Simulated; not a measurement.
Born–Oppenheimer molecular dynamics of FGeH$_{5}$ (7 atoms, charge 0, multiplicity 1). It starts at the highest image of a converged band. Of that band: Neighbouring images differ by up to 1.2 eV, so the band resolves the path poorly. A vibrational analysis at the climbing image gives one clearly imaginary mode, 1168i cm⁻¹: a first-order saddle point.

These are results of an electronic-structure code, RKS B3LYP-D4/def2-SVP, not measurements.

* ensemble: NVE (velocity Verlet)
* time step: 0.5 fs
* steps asked: 200
* starting velocities drawn for: 300 K
* seed: 10873

Frames 0.5 fs apart, positions in Å, forces in eV/Å.

Velocities at 5 fs (Å/ps):

```
Ge -0.37 0.15 -0.68
F 0.32 -0.80 1.30
H -8.30 -2.54 16.77
H -7.04 -1.19 11.11
H 17.05 -16.11 1.07
H 9.50 13.03 -5.39
H 9.63 11.05 1.36
```

```xyz
7
Properties=species:S:1:pos:R:3:forces:R:3 time_fs=5 energy_less_start_eV=0.107 T=136
Ge -0.144 0.021 -0.104 0.50 1.04 0.10
F -0.193 -0.218 1.981 -0.31 0.04 0.22
H 1.388 0.051 0.269 -0.44 0.23 -0.33
H -0.608 1.335 -0.833 0.49 -0.46 -0.10
H -0.397 -1.315 -0.740 -0.35 -0.46 -0.39
H -1.790 0.229 0.670 0.23 -0.21 0.14
H -1.192 0.037 1.509 -0.12 -0.17 0.36
7
Properties=species:S:1:pos:R:3:forces:R:3 time_fs=5.5 energy_less_start_eV=0.110 T=130
Ge -0.144 0.021 -0.104 0.46 0.91 0.06
F -0.193 -0.218 1.982 -0.34 0.04 0.26
H 1.383 0.050 0.277 -0.40 0.25 -0.34
H -0.611 1.334 -0.828 0.50 -0.43 -0.15
H -0.389 -1.323 -0.740 -0.34 -0.35 -0.34
H -1.785 0.235 0.668 0.23 -0.23 0.14
H -1.187 0.043 1.510 -0.11 -0.19 0.38
7
Properties=species:S:1:pos:R:3:forces:R:3 time_fs=6 energy_less_start_eV=0.112 T=127
Ge -0.144 0.021 -0.104 0.40 0.75 0.00
F -0.193 -0.219 1.983 -0.36 0.04 0.30
H 1.378 0.050 0.284 -0.35 0.25 -0.34
H -0.612 1.332 -0.822 0.51 -0.39 -0.21
H -0.381 -1.333 -0.740 -0.33 -0.21 -0.29
H -1.779 0.241 0.666 0.22 -0.24 0.14
H -1.183 0.048 1.512 -0.09 -0.21 0.40
7
Properties=species:S:1:pos:R:3:forces:R:3 time_fs=6.5 energy_less_start_eV=0.113 T=126
Ge -0.144 0.021 -0.105 0.33 0.57 -0.06
F -0.193 -0.219 1.983 -0.38 0.05 0.35
H 1.371 0.050 0.291 -0.28 0.26 -0.34
H -0.613 1.329 -0.818 0.50 -0.33 -0.27
H -0.375 -1.343 -0.742 -0.32 -0.07 -0.23
H -1.773 0.246 0.664 0.20 -0.25 0.13
H -1.179 0.052 1.515 -0.06 -0.23 0.42
7
Properties=species:S:1:pos:R:3:forces:R:3 time_fs=7 energy_less_start_eV=0.113 T=126
Ge -0.144 0.021 -0.105 0.25 0.38 -0.13
F -0.193 -0.220 1.984 -0.40 0.05 0.41
H 1.364 0.051 0.296 -0.20 0.27 -0.33
H -0.612 1.325 -0.814 0.49 -0.26 -0.34
H -0.369 -1.353 -0.744 -0.30 0.08 -0.17
H -1.767 0.251 0.662 0.18 -0.26 0.12
H -1.175 0.056 1.519 -0.02 -0.25 0.44
7
Properties=species:S:1:pos:R:3:forces:R:3 time_fs=7.5 energy_less_start_eV=0.113 T=126
Ge -0.144 0.022 -0.105 0.16 0.18 -0.19
F -0.193 -0.220 1.985 -0.42 0.04 0.47
H 1.357 0.052 0.301 -0.12 0.27 -0.31
H -0.610 1.320 -0.811 0.47 -0.18 -0.41
H -0.364 -1.363 -0.746 -0.28 0.22 -0.11
H -1.760 0.255 0.661 0.16 -0.27 0.10
H -1.171 0.059 1.524 0.02 -0.27 0.46
7
Properties=species:S:1:pos:R:3:forces:R:3 time_fs=8 energy_less_start_eV=0.112 T=127
Ge -0.145 0.022 -0.106 0.07 -0.01 -0.26
F -0.193 -0.220 1.986 -0.43 0.04 0.54
H 1.349 0.054 0.305 -0.02 0.27 -0.29
H -0.607 1.315 -0.809 0.44 -0.09 -0.48
H -0.360 -1.372 -0.749 -0.27 0.35 -0.06
H -1.752 0.258 0.660 0.14 -0.27 0.08
H -1.167 0.061 1.530 0.07 -0.28 0.47
7
Properties=species:S:1:pos:R:3:forces:R:3 time_fs=8.5 energy_less_start_eV=0.111 T=129
Ge -0.145 0.022 -0.106 -0.04 -0.19 -0.33
F -0.193 -0.221 1.987 -0.45 0.03 0.61
H 1.341 0.057 0.308 0.08 0.26 -0.27
H -0.603 1.310 -0.808 0.42 -0.01 -0.55
H -0.356 -1.381 -0.752 -0.25 0.47 -0.01
H -1.744 0.261 0.659 0.12 -0.27 0.05
H -1.162 0.063 1.538 0.12 -0.30 0.49
7
Properties=species:S:1:pos:R:3:forces:R:3 time_fs=9 energy_less_start_eV=0.109 T=132
Ge -0.145 0.022 -0.106 -0.15 -0.35 -0.40
F -0.193 -0.221 1.988 -0.45 0.03 0.70
H 1.333 0.060 0.311 0.18 0.26 -0.24
H -0.598 1.305 -0.808 0.39 0.08 -0.61
H -0.353 -1.388 -0.755 -0.23 0.57 0.04
H -1.736 0.263 0.658 0.09 -0.27 0.02
H -1.158 0.065 1.546 0.17 -0.31 0.50
7
Properties=species:S:1:pos:R:3:forces:R:3 time_fs=9.5 energy_less_start_eV=0.105 T=139
Ge -0.145 0.022 -0.107 -0.26 -0.49 -0.48
F -0.194 -0.222 1.989 -0.46 0.01 0.79
H 1.326 0.064 0.313 0.28 0.25 -0.20
H -0.592 1.300 -0.810 0.36 0.16 -0.68
H -0.350 -1.394 -0.757 -0.21 0.65 0.07
H -1.728 0.264 0.658 0.07 -0.26 -0.02
H -1.153 0.065 1.556 0.22 -0.33 0.51
7
Properties=species:S:1:pos:R:3:forces:R:3 time_fs=10 energy_less_start_eV=0.097 T=151
Ge -0.145 0.022 -0.107 -0.37 -0.59 -0.55
F -0.194 -0.222 1.990 -0.45 0.00 0.90
H 1.319 0.069 0.315 0.36 0.24 -0.17
H -0.585 1.295 -0.813 0.33 0.23 -0.73
H -0.348 -1.399 -0.760 -0.20 0.71 0.10
H -1.720 0.265 0.657 0.05 -0.26 -0.06
H -1.147 0.065 1.567 0.26 -0.34 0.52
7
Properties=species:S:1:pos:R:3:forces:R:3 time_fs=10.5 energy_less_start_eV=0.085 T=169
Ge -0.145 0.023 -0.108 -0.48 -0.66 -0.64
F -0.194 -0.222 1.992 -0.43 -0.03 1.02
H 1.313 0.074 0.316 0.44 0.24 -0.13
H -0.578 1.291 -0.818 0.31 0.29 -0.78
H -0.347 -1.402 -0.762 -0.18 0.75 0.12
H -1.711 0.265 0.656 0.04 -0.25 -0.11
H -1.141 0.063 1.579 0.30 -0.34 0.52
```

Of the whole run (100 fs, mean temperature of the second half 2292 K): The conserved energy stayed within 0.12 meV per atom of its start (net change -0.015 meV per atom), so the integration is sound. The kinetic energy rose, since the run started high on the potential surface and went downhill. It ends in pieces (FH + GeH4), so much of that is their flight and rotation, not heat. A run of 0.1 ps of so small a system gives no equilibrium averages. The orbitals stay closed-shell, which can raise the energy where a bond breaks towards radicals; this wasn't checked here.

Time of the run: 5.5 min on 2 threads of Intel(R) Xeon(R) Platinum 8259CL CPU @ 2.50GHz (Skylake/Cascade Lake) (shared host), peak memory 0.16 GiB.
